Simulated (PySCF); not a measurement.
V (SMILES [V]), quartet.

PySCF was given this input:
```python
from pyscf import gto, scf, dft

mol = gto.Mole()
mol.atom = '''
    V     0.00000000    0.00000000    0.00000000
'''
mol.basis = 'cc-pvdz'
mol.spin = 3
mol.verbose = 4
mol.build()

mf = dft.UKS(mol)
mf.xc = 'bhandhlyp'
mf.kernel()
```

Task: What does this run give for the number of basis functions, total energy, <S^2>, HOMO energy?

Result: 
The number of basis functions is 43, the total energy is -943.8882 Eh and the <S^2> is 3.754. The HOMO energy is -5.44 eV.

These values belong to the state on which the SCF converged, which isn't shown to be the lowest.
